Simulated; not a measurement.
Reaction (redistribution): `[F][GeH2][SiH3]` + `CC([SiH3])(Cl)Cl` → `[SiH3]C([SiH3])(Cl)Cl` + `[CH3][GeH2][F]`

Calculated with an electronic-structure code (gas phase, PBE0-D4/def2-TZVP geometries, no zero-point term in ΔE). CBS: MP2 limit from def2 TZ/QZ plus the TZ coupled-cluster correction, frozen cores. Functionals use def2-TZVPP. B3LYP here is the variant with VWN-RPA as its local correlation; programs differ in this. For Ge outer-core shells are correlated without core-valence functions, which leaves a few kJ/mol of doubt a bond. Scalar relativity is left out up to krypton.

CCSD(T)/CBS gives -11.9 kJ/mol.

Q: Another level gave -11.1 kJ/mol. Which?
A. PBE/def2-TZVPP
B. CCSD/def2-TZVPP
C. B3LYP/def2-TZVPP
D. SCS-MP2/def2-TZVPP

A: B. CCSD/def2-TZVPP -11.1, PBE 1.5, B3LYP -3.3, SCS-MP2/def2-TZVPP -15.9 kJ/mol.

Largest T1 diagnostic among the species: 0.012.

In def2-TZVPP, CCSD(T) changes the Hartree–Fock value by −3.8 kJ/mol (the triples alone add −0.7 kJ/mol) and MP2 changes it by −10.0 kJ/mol. The D4 term adds −3.9 kJ/mol with B3LYP and −2.1 kJ/mol with PBE0; it sums over pairs of atoms, weighted by their polarisabilities, and B3LYP, whose exchange is more repulsive, gets the larger term.

CCSD(T)/CBS has its own doubt, a few kJ/mol and more with outer-core shells, so smaller differences from it don't rank the levels.

Wall times of runs on species here (8 to 11 atoms): PBE0-D4/def2-TZVPP single point (4 runs), 2.1 to 5.5 s each on 2 to 4 threads; CCSD(T)/def2-TZVPP single point (4 runs), 7 s to 4 min each on 2 to 4 threads, plus one NVIDIA H100 GPU for one of the runs. They ran on AMD EPYC 7R13 or Arm Neoverse V1 (where recorded). Some hosts and some GPUs were shared, and the program was a development build.
